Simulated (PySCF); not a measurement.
## Simulated absorption spectrum

Compound: CH11PSSi3.
Structure used (GFN2-xTB), in Å, numbered top down from 1:
```xyz
17
CH11PSSi3 angstrom
C     -3.279   -1.045   -0.330
S     -3.217    0.552    0.543
Si    -1.109    0.754    0.853
P      0.001    0.154   -0.982
Si     2.052    0.864   -0.423
Si     3.013   -0.662    1.031
H     -2.524   -1.057   -1.112
H     -4.270   -1.131   -0.764
H     -3.109   -1.850    0.378
H     -0.972    2.141    1.279
H     -0.683   -0.169    1.907
H     -0.350    1.265   -1.715
H      2.722    0.993   -1.722
H      1.963    2.232    0.113
H      3.134   -2.003    0.457
H      2.259   -0.801    2.281
H      4.362   -0.225    1.390
```

Theory: TDDFT B3LYP/def2-SVPD, vertical, gas phase, core orbitals frozen in the response in PySCF 2.14.0, density-fitted response routines.

Broadening: Gaussians 0.4 eV wide at half height, area fixed by f = 4.319×10⁻⁹ ∫ε dν̃. The cross-section is σ = 3.8235×10⁻²¹ ε cm², given in Mb (10⁻¹⁸ cm²). The width is an assumption, not a result. The curve ends short of the highest state used, and states not computed would add to its high-energy end.

E (eV), σ (Mb) and a bar:
```
     4.39       0.01 
     4.44       0.02 
     4.48       0.04 
     4.53       0.09 #
     4.58       0.19 #
     4.63       0.38 ###
     4.67       0.60 #####
     4.72       1.01 ########
     4.77       1.54 ############
     4.81       2.04 ################
     4.86       2.69 #####################
     4.91       3.27 #########################
     4.96       3.68 #############################
     5.00       3.85 ##############################
     5.05       3.86 ##############################
     5.10       3.69 #############################
     5.15       3.44 ###########################
     5.19       3.23 #########################
     5.24       3.01 #######################
     5.29       2.87 ######################
     5.34       2.82 ######################
     5.38       2.85 ######################
     5.43       3.00 #######################
     5.48       3.30 ##########################
```

(1) Where are the band maxima, and which computed states make them?

(2) Coming from long wavelengths, where does ε first pass 100 L mol⁻¹ cm⁻¹?

(3) On this curve, what absorbance would a 10⁻⁵ mol/L sample give at 266 nm over a 1 cm path?

## Answers

(1) 247 nm (5.03 eV), ε about 1000, made up of S1 (88%) and S2 (10%) (ε in L mol⁻¹ cm⁻¹; maxima over ε = 5, shares over 10%). At its high-energy end, 5.48 eV, the curve is still rising (ε about 860, from S2, S4 and S6). The states used: S1 4.99 eV (f 0.014); S2 5.30 eV (f 0.0057); S3 5.38 eV (f 0.0014); S4 5.59 eV (f 0.0047); S5 5.66 eV (f 0.0020); S6 5.80 eV (f 0.017); S7 5.94 eV (f 0.0078); S8 6.08 eV (f 0.027).

(2) At about 268 nm (4.63 eV), 0.36 eV below S1.

(3) 266 nm is 4.661 eV, where ε is about 140 L mol⁻¹ cm⁻¹, so A = ε c l ≈ 0.0014 (Beer–Lambert, with the gas-phase spectrum and the assumed width).

One conformer stands for the species.

Cost: the TDDFT B3LYP/def2-SVPD run behind this (17 atoms in its input) took 78 s on one thread of Arm Neoverse N1, with a peak memory of 0.86 GiB. The host was shared with other jobs, which can slow a run.
